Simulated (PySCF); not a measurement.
**Correlation energy of F⁺ (fluorine, charge +1)**

[He] 2s2 2p3 3d1, high-spin 5D determinant (an excited configuration). Calculation: PySCF 2.14, in aug-cc-pVTZ with one added diffuse shell each of s, p, d, f type (6s5p4d3f, 62 functions); no relativity, point nucleus. Frozen: 1s2; 6 electrons correlated.

```csv
level,correlation energy (mhartree)
CCSD,-119.34
(T),-1.45
CCSD(T),-120.79
```

Diagnostics: T1 = 0.0049, D1 = 0.0147, largest double amplitude 0.026.

Is a single reference adequate?

Yes: T1 lies below 0.03 and no double amplitude reaches 0.07.
